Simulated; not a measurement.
Program: an electronic-structure code. Geometries: PBE0-D4/def2-TZVP. ΔE: electronic, gas phase. CCSD(T)/CBS is the MP2 limit (def2-TZVPP, def2-QZVPP) plus CCSD(T) − MP2 in def2-TZVPP, frozen cores. One conformer a species, not always the lowest.

`N=CC(F)[SiH3]` → `C/C(F)=N/[SiH3]`  (isomerisation)

```tsv
species	CCSD(T)/CBS(def2) energy (Eh)
`N=CC(F)[SiH3]`	-523.24068
`C/C(F)=N/[SiH3]`	-523.29225
```

(1) Work out ΔE.

Largest T1 diagnostic among the species: 0.013.

## Answers

(1) ΔE = (-523.29225) − (-523.24068) = -0.05157 Eh = -135.4 kJ/mol.

Leaving LDA and LC-ωPBE aside and taking each functional with its dispersion term where it has one, the values, not all of them listed here, spread over 14.2 kJ/mol, from B97M-V to revPBE-D4. LDA lies −7.8 kJ/mol from PBE without D4. In def2-TZVPP, CCSD(T) changes the Hartree–Fock value by +13.3 kJ/mol (the triples alone add +0.5 kJ/mol) and MP2 changes it by +3.2 kJ/mol. From BLYP to BHLYP (50 % exact exchange), in def2-TZVPP and without D4, ΔE moves by −7.2 kJ/mol.

Wall-clock times of runs on species here (11 atoms): revPBE-D4/def2-TZVPP single point (2 runs), 1.1 to 1.6 s each; PBE0-D4/def2-TZVP vibrational analysis (2 runs), 83 s to 2.4 min each. They ran on 4 threads of Arm Neoverse V2 or Intel Xeon 6975P-C. The hosts were shared, so the times are rough. The program was a development build.
